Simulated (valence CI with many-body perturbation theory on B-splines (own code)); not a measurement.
# Forbidden lines of Cn LXII

Method: configuration interaction combined with many-body perturbation theory (CI+MBPT): five valence electrons over a frozen Dirac-Fock core [Kr] 4d10, a basis of 7 s, 7 p, 7 d, 7 f, 4 g, 2 h functions for each j, with the one-electron correlation potential Σ1 (screened to all orders), the two-electron term Σ2, the three-electron term Σ3, Breit, model QED; selected single and double excitations, second order for the rest, scaled by the run's own slope (own B-spline code, finite nucleus).

The last digits are not significant, and no measured levels were compared; by estimate large intervals hold to a few tenths of a per cent, small ones and those within an open d or f shell to about a per cent. Among the levels kept, up to 970 cm⁻¹ of a level comes from second order outside the variational space, and about a tenth of that is noise between levels of different J, which matters for small intervals. Only levels of the ground parity were solved; by the run's estimate the other parity begins above the list, which can be wrong where configurations are misplaced. The start configuration was taken from a lighter ion of the sequence.

Lines 51 to 100 of 120 in falling wavelength, among levels below 219.41 eV, chosen from the decays that carry over 1 % of a level's rate. Wavelengths and rates use the calculated energies. Electric multipoles are in the length gauge, E1 and E2 with the static RPA response of the core. Weak lines are less certain than strong ones. Lines between different terms over intervals too small for the method are left out, as are lines whose strength nearly cancels. Branching is blank where the lifetime is uncertain.

Levels are named by their leading jj configuration (3d3/2^4 stands for four electrons in 3d with j = 3/2), which in mixed levels can hold well under half, so a name can repeat and another be missing. Letters in brackets count levels of one name in rising energy.

```tsv
λ vac (Å)	Upper	Lower	Type	A (s⁻¹)	Branch %
343.3	(4f5/2^3 4f7/2^2) J=11/2 [b]	(4f5/2^4 4f7/2) J=9/2 [b]	M1	1.78e+04	
341.5	(4f5/2^3 4f7/2^2) J=11/2 [a]	(4f5/2^4 4f7/2) J=11/2 [a]	M1	3.33e+05	35.7
340.3	(4f5/2^3 4f7/2^2) J=13/2 [a]	(4f5/2^4 4f7/2) J=13/2	M1	5.13e+05	62.4
336.7	(4f5/2^3 4f7/2^2) J=7/2 [b]	(4f5/2^4 4f7/2) J=7/2 [b]	M1	1.08e+05	16.2
333.5	(4f5/2^3 4f7/2^2) J=9/2 [b]	(4f5/2^4 4f7/2) J=7/2 [b]	M1	1.44e+05	19.6
332.7	(4f5/2^3 4f7/2^2) J=13/2 [a]	(4f5/2^4 4f7/2) J=11/2 [a]	M1	2.84e+05	34.6
332.0	(4f5/2^3 4f7/2^2) J=5/2 [c]	(4f5/2^4 4f7/2) J=5/2 [b]	M1	7.46e+04	20.7
327.3	(4f5/2^4 4f7/2) J=7/2 [a]	(4f5/2^5) J=5/2	M1	1.01e+06	100.0
327.0	(4f5/2^3 4f7/2^2) J=11/2 [a]	(4f5/2^4 4f7/2) J=9/2 [a]	M1	5.48e+05	58.8
322.1	(4f5/2^3 4f7/2^2) J=9/2 [d]	(4f5/2^4 4f7/2) J=9/2 [b]	M1	3.61e+04	4.7
321.1	(4f5/2^3 4f7/2^2) J=11/2 [c]	(4f5/2^4 4f7/2) J=9/2 [b]	M1	2.11e+05	29.0
320.2	(4f5/2^3 4f7/2^2) J=15/2 [a]	(4f5/2^4 4f7/2) J=15/2	M1	7.92e+05	88.7
318.8	(4f5/2^3 4f7/2^2) J=9/2 [c]	(4f5/2^4 4f7/2) J=7/2 [b]	M1	3.07e+05	61.0
312.8	(4f5/2^4 4f7/2) J=5/2 [a]	(4f5/2^5) J=5/2	M1	8.67e+05	100.0
310.7	(4f5/2^3 4f7/2^2) J=3/2 [a]	(4f5/2^4 4f7/2) J=1/2	M1	7.21e+05	57.1
308.6	(4f5/2^3 4f7/2^2) J=1/2 [a]	(4f5/2^4 4f7/2) J=1/2	M1	1.99e+05	15.0
304.7	(4f5/2^3 4f7/2^2) J=13/2 [a]	(4f5/2^4 4f7/2) J=15/2	M1	1.04e+04	1.3
304.4	(4f5/2^4 4f7/2) J=3/2 [a]	(4f5/2^5) J=5/2	M1	5.28e+05	100.0
303.7	(4f5/2^3 4f7/2^2) J=5/2 [a]	(4f5/2^4 4f7/2) J=3/2 [a]	M1	5.55e+05	29.2
303.5	(4f5/2^3 4f7/2^2) J=17/2 [a]	(4f5/2^4 4f7/2) J=15/2	M1	6.20e+05	100.0
303.0	(4f5/2^3 4f7/2^2) J=15/2 [b]	(4f5/2^4 4f7/2) J=13/2	M1	4.12e+05	99.8
301.4	(4f5/2^3 4f7/2^2) J=7/2 [c]	(4f5/2^4 4f7/2) J=9/2 [b]	M1	2.47e+05	49.5
296.9	(4f5/2^3 4f7/2^2) J=9/2 [d]	(4f5/2^4 4f7/2) J=7/2 [b]	M1	1.05e+05	13.8
296.3	(4f5/2^3 4f7/2^2) J=9/2 [a]	(4f5/2^4 4f7/2) J=7/2 [a]	M1	1.67e+06	92.0
295.8	(4f5/2^3 4f7/2^2) J=5/2 [a]	(4f5/2^4 4f7/2) J=5/2 [a]	M1	7.14e+05	37.5
294.1	(4f5/2^3 4f7/2^2) J=7/2 [b]	(4f5/2^4 4f7/2) J=9/2 [a]	M1	5.17e+05	77.5
293.3	(4f5/2^3 4f7/2^2) J=11/2 [b]	(4f5/2^4 4f7/2) J=13/2	M1	4.66e+04	
293.2	(4f5/2^3 4f7/2^2) J=13/2 [b]	(4f5/2^4 4f7/2) J=13/2	M1	1.07e+05	23.2
291.7	(4f5/2^3 4f7/2^2) J=9/2 [b]	(4f5/2^4 4f7/2) J=9/2 [a]	M1	3.15e+05	42.9
291.0	(4f5/2^3 4f7/2^2) J=3/2 [a]	(4f5/2^4 4f7/2) J=3/2 [a]	M1	4.21e+05	33.3
291.0	(4f5/2^3 4f7/2^2) J=9/2 [c]	(4f5/2^4 4f7/2) J=11/2 [a]	M1	1.37e+05	27.3
289.6	(4f5/2^3 4f7/2^2) J=5/2 [c]	(4f5/2^4 4f7/2) J=7/2 [b]	M1	1.08e+05	30.1
289.2	(4f5/2^3 4f7/2^2) J=1/2 [a]	(4f5/2^4 4f7/2) J=3/2 [a]	M1	1.12e+06	85.0
288.5	(4f5/2^3 4f7/2^2) J=7/2 [a]	(4f5/2^4 4f7/2) J=5/2 [a]	M1	9.84e+05	65.1
287.6	(4f5/2^3 4f7/2^2) J=11/2 [b]	(4f5/2^4 4f7/2) J=11/2 [a]	M1	2.32e+05	
287.5	(4f5/2^3 4f7/2^2) J=13/2 [b]	(4f5/2^4 4f7/2) J=11/2 [a]	M1	2.10e+04	4.6
285.9	(4f5/2^3 4f7/2^2) J=13/2 [c]	(4f5/2^4 4f7/2) J=13/2	M1	2.93e+03	1.1
285.5	(4f5/2^4 4f7/2) J=1/2	(4f5/2^5) J=5/2	E2	1.27e+02	23.9
283.9	(4f5/2^3 4f7/2^2) J=5/2 [a]	(4f5/2^4 4f7/2) J=7/2 [a]	M1	6.20e+05	32.6
283.7	(4f5/2^3 4f7/2^2) J=3/2 [a]	(4f5/2^4 4f7/2) J=5/2 [a]	M1	1.10e+05	8.7
280.5	(4f5/2^3 4f7/2^2) J=13/2 [c]	(4f5/2^4 4f7/2) J=11/2 [a]	M1	2.38e+05	86.7
280.4	(4f5/2^3 4f7/2^2) J=9/2 [c]	(4f5/2^4 4f7/2) J=9/2 [a]	M1	1.57e+04	3.1
279.3	(4f5/2^3 4f7/2^2) J=7/2 [c]	(4f5/2^4 4f7/2) J=7/2 [b]	M1	2.19e+05	43.9
277.3	(4f5/2^3 4f7/2^2) J=11/2 [b]	(4f5/2^4 4f7/2) J=9/2 [a]	M1	3.44e+04	
277.2	(4f5/2^3 4f7/2^2) J=7/2 [a]	(4f5/2^4 4f7/2) J=7/2 [a]	M1	3.73e+05	24.7
273.3	(4f5/2^3 4f7/2^2) J=19/2	(4f5/2^4 4f7/2) J=15/2	E2	3.26e+01	5.4
272.6	(4f5/2^3 4f7/2^2) J=9/2 [d]	(4f5/2^4 4f7/2) J=11/2 [a]	M1	3.13e+05	41.2
272.2	(4f5/2^3 4f7/2^2) J=5/2 [b]	(4f5/2^4 4f7/2) J=3/2 [a]	M1	2.70e+05	22.5
271.9	(4f5/2^3 4f7/2^2) J=11/2 [c]	(4f5/2^4 4f7/2) J=11/2 [a]	M1	5.51e+04	7.6
271.8	(4f5/2^4 4f7/2) J=9/2 [a]	(4f5/2^5) J=5/2	E2	7.98e+01	2.0
```

Timing: the run behind this needed 4.9 min (wall time) on one thread of Intel Xeon at 2.3 GHz. The host was shared, so the time is rough.
